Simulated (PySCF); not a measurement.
Isomers of C4H9O2P.

All values: CAM-B3LYP/def2-SVPD (PySCF) at GFN2-xTB geometries, gas phase, one conformer each. Core orbitals are frozen in the response; Δα² is half the sum of the squared differences of the principal polarisabilities.

Question: Rank by dipole moment, lowest first.
A. `[CH3:1][O:2]/[CH:3]=[P:4]\[CH2:5][O:6][CH3:7]` with C1–O2–C3–P4 180°, C3–P4–C5–O6 92°, P4–C5–O6–C7 69°
B. `[CH2:1]=[C:2]([CH3:3])[P@@:4]([CH3:5])(=[O:6])[OH:7]` with C1–C2–P4–C5 -129°, C2–P4–O7–H -115°
C. `[CH2:1]=[CH:2][CH2:3][P@@:4]([CH3:5])(=[O:6])[OH:7]` with C1–C2–C3–P4 115°, C2–C3–P4–C5 -67°, C3–P4–O7–H -123°

Answer: A (1.99 D), C (2.81 D), B (3.13 D).

Question: Rank by HOMO energy, lowest first.
A. `[CH3:1][O:2]/[CH:3]=[P:4]\[CH2:5][O:6][CH3:7]` with C1–O2–C3–P4 180°, C3–P4–C5–O6 92°, P4–C5–O6–C7 69°
B. `[CH2:1]=[CH:2][CH2:3][P@@:4]([CH3:5])(=[O:6])[OH:7]` with C1–C2–C3–P4 115°, C2–C3–P4–C5 -67°, C3–P4–O7–H -123°
C. `[CH2:1]=[C:2]([CH3:3])[P@@:4]([CH3:5])(=[O:6])[OH:7]` with C1–C2–P4–C5 -129°, C2–P4–O7–H -115°
D. `[O:1]=[PH:2]1[CH2:3][CH2:4][O:5][CH2:6][CH2:7]1` with O1–P2–C3–C4 69°, P2–C3–C4–O5 63°, C3–C4–O5–C6 -70°, C4–O5–C6–C7 70°

Answer: C (-9.34 eV), D (-9.12 eV), B (-8.88 eV), A (-7.65 eV).

All values together:

```csv
SMILES,μ (D),HOMO (eV),LUMO (eV),α (Å³),Δα (Å³)
C=CC[P@@](C)(=O)O,2.81,-8.88,0.86,11.49,3.42
C=C(C)[P@@](C)(=O)O,3.13,-9.34,0.61,11.42,2.97
O=[PH]1CCOCC1,3.14,-9.12,1.12,10.89,1.24
CO/C=P\COC,1.99,-7.65,-0.09,13.36,6.61
```

Conformers: `[CH2:1]=[CH:2][CH2:3][P@@:4]([CH3:5])(=[O:6])[OH:7]` with C1–C2–C3–P4 115°, C2–C3–P4–C5 -67°, C3–P4–O7–H -123°; `[CH2:1]=[C:2]([CH3:3])[P@@:4]([CH3:5])(=[O:6])[OH:7]` with C1–C2–P4–C5 -129°, C2–P4–O7–H -115°; `[O:1]=[PH:2]1[CH2:3][CH2:4][O:5][CH2:6][CH2:7]1` with O1–P2–C3–C4 69°, P2–C3–C4–O5 63°, C3–C4–O5–C6 -70°, C4–O5–C6–C7 70°; `[CH3:1][O:2]/[CH:3]=[P:4]\[CH2:5][O:6][CH3:7]` with C1–O2–C3–P4 180°, C3–P4–C5–O6 92°, P4–C5–O6–C7 69°.

Time and hardware: 4 timed runs behind this (TDDFT CAM-B3LYP/def2-SVPD; inputs of 16 atoms) needed 2.1 to 2.8 min of wall time each, on one thread (processor not recorded).
